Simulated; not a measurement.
Problem. Coulomb parameter of the 4f shell of the neodymium ion Nd2+ in the model configuration [Xe] 4f2.5 6s1.5, as a second difference U = [E(n + 0.5) + E(n - 0.5) - 2 E(n)] / (0.5)^2 with all orbitals relaxed. "Bare": the charge of the atom changes with n. "Screened": the 6s shell takes up the change at fixed total charge, which measures U(4f,4f) + U(6s,6s) - 2 U(4f,6s). All-electron calculation, scalar-relativistic Kohn-Sham, LDA (Slater exchange, Perdew-Wang correlation), spin-unpolarised, spherical densities, finite nucleus; Fermi nuclear charge, rms radius 4.9123 fm. Program: a radial shooting solver on a logarithmic mesh with Libxc functionals. Estimate both.

Solution. U(bare) = 17.552 eV, U(screened by 6s) = 7.782 eV, against the Slater integral F0(4f,4f) = 26.806 eV with frozen orbitals.

Time and hardware: 5 timed runs behind this took 0.19 to 0.2 s of wall time each (median 0.19 s), on one thread (processor not recorded).
